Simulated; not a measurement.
The gradient vanishes at this geometry of Ge2H9Si2 (charge +1) (point group C1).

```xyz
13

Si    -0.2510    -0.3486     0.7287
Ge     1.4857    -0.8870    -1.3643
Si     1.8900     0.5801     0.4606
Ge    -2.3420     0.8487     0.5071
H     -0.1665    -1.5803     1.5707
H     -0.2059    -1.1344    -0.7230
H      1.8404    -2.3842    -1.3279
H      0.9355    -0.3670    -2.7059
H      1.9521     1.9994     0.0285
H      2.9377     0.0894     1.3910
H     -2.1333     1.8472    -0.6446
H     -2.5220     1.5426     1.8691
H     -3.4205    -0.2058     0.2099
```
Charge +1, spin multiplicity 1.

### Question
A frequency calculation with PBE/def2-TZVP, restricted follows. What does it show?

### Answer
Minimum. Modes (cm⁻¹): 51, 72, 78, 196, 282, 291, 320, 350, 400, 436, 449, 498 (the lowest ones). Another start of this set ends 22.61 kJ/mol lower at this level (bonds 1 Ge–Ge, 5 Ge–H, 1 Ge–Si, 5 H–Si, 1 Si–Si; C1).
